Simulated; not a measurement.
Relaxation of C$_{2}$H$_{4}$SSi (8 atoms, charge 0, multiplicity 1), to a largest force component of 0.02 eV/Å in at most 50 steps.

Level of theory: RKS PBE0-D4/6-31G.

```xyz
8
Properties=species:S:1:pos:R:3
C 0.108 1.737 -1.619
C 0.197 0.950 -0.715
Si 0.301 -0.268 0.661
S -1.198 -1.755 0.198
H 0.028 2.418 -2.417
H 1.029 1.166 -0.045
H 1.601 -0.931 0.684
H -0.979 -2.500 1.273
```

Q: Where does it end, and by what steps?

A: It converged. Limits of this set-up: no polarisation functions. After 25 steps the energy has fallen by 3.315 eV; H6 moved furthest, 1.70 Å. Parted: Si3–H6.

| step | energy less start (eV) | largest force component (eV/Å) | accepted |
| --- | --- | --- | --- |
| 0 | 0.0000 | 3.919 | yes |
| 1 | -0.8864 | 1.262 | yes |
| 2 | -1.1927 | 1.028 | yes |
| 3 | -1.3356 | 1.002 | yes |
| 4 | -1.4538 | 0.807 | yes |
| 5 | -1.5668 | 0.789 | yes |
| 6 | -1.6821 | 0.882 | yes |
| 7 | -1.9065 | 1.514 | yes |
| 8 | -2.2503 | 1.748 | yes |
| 9 | -2.5553 | 1.608 | yes |
| 10 | -2.8133 | 1.026 | yes |
| 11 | -2.9351 | 0.381 | yes |
| 12 | -3.0051 | 0.431 | yes |
| 13 | -3.0806 | 0.809 | yes |
| 14 | -3.1544 | 0.489 | yes |
| 15 | -3.2050 | 0.412 | yes |
| 16 | -3.2526 | 0.524 | yes |
| 17 | -3.2741 | 0.255 | yes |
| 18 | -3.2560 | 0.779 | no |
| 19 | -3.2965 | 0.217 | yes |
| 20 | -3.3027 | 0.370 | yes |
| 21 | -3.3100 | 0.339 | yes |
| 22 | -3.3103 | 0.179 | yes |
| 23 | -3.3145 | 0.063 | yes |
| 24 | -3.3142 | 0.045 | no |
| 25 | -3.3147 | 0.020 | yes |

```xyz
8
Properties=species:S:1:pos:R:3
C 0.315 1.233 -1.257
C 0.181 1.492 -0.048
Si 0.877 -0.477 0.493
S -0.810 -1.941 -0.022
H 0.424 0.994 -2.291
H -0.112 2.144 0.750
H 1.706 -0.751 -0.771
H -1.494 -1.877 1.168
```

The run took 39 s on 1 thread of Intel(R) Xeon(R) 6975P-C (Granite Rapids) (shared host), peak memory 0.16 GiB.
